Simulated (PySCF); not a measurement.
C3H7BFN, SMILES CC(=C)B(F)N. Atoms are numbered in the order given.

```xyz
13

C      1.3392    -1.3646     0.0000
C      0.1251    -0.7881     0.0000
C     -1.1423    -1.6087     0.0000
B      0.0263     0.7779     0.0000
N     -1.1964     1.4625     0.0000
F      1.1558     1.5157     0.0000
H      2.2509    -0.7604     0.0000
H      1.4680    -2.4536     0.0000
H     -1.7637    -1.3837     0.8851
H     -1.7637    -1.3837    -0.8851
H     -0.9385    -2.6907     0.0000
H     -2.0945     0.9980     0.0000
H     -1.2497     2.4743     0.0000
```

Geometry optimised at B3LYP-D3(BJ)/def2-SVP. This is a generated structure with no PubChem entry under its InChIKey; it may be hypothetical. Other conformers were not sampled.

All values below come from PBE/def2-TZVP in PySCF.

ESP charges are fitted to the potential on shells at 1.4 to 2.0 van der Waals radii. Atomic charges (e):

```csv
atom,IAO,Mulliken,ESP fit,Löwdin,meta-Löwdin
C1,-0.29,-0.26,-0.57,-0.14,-0.24
C2,-0.13,-0.02,0.24,-0.16,-0.08
C3,-0.43,-0.41,-0.53,-0.27,-0.35
B4,0.45,0.32,0.47,-0.84,0.35
N5,-0.57,-0.45,-0.96,0.07,-0.46
F6,-0.33,-0.25,-0.26,0.32,-0.30
H7,0.15,0.13,0.19,0.13,0.13
H8,0.14,0.10,0.21,0.12,0.11
H9,0.15,0.13,0.14,0.13,0.12
H10,0.15,0.13,0.14,0.13,0.12
H11,0.15,0.12,0.15,0.13,0.12
H12,0.28,0.23,0.38,0.18,0.25
H13,0.28,0.23,0.41,0.18,0.24
```

Computed Mayer and Wiberg (Löwdin basis) orders of the bonds:
```
bond    Mayer  Wiberg
------  -----  ------
C1–C2    1.86    1.98
C2–C3    0.92    1.22
C2–B4    1.02    1.10
B4–N5    1.36    1.83
B4–F6    1.16    1.99
C1–H7    0.94    0.87
C1–H8    0.94    0.88
C3–H9    0.96    0.89
C3–H10   0.96    0.89
C3–H11   0.96    0.89
N5–H12   0.91    0.89
N5–H13   0.91    0.89
```
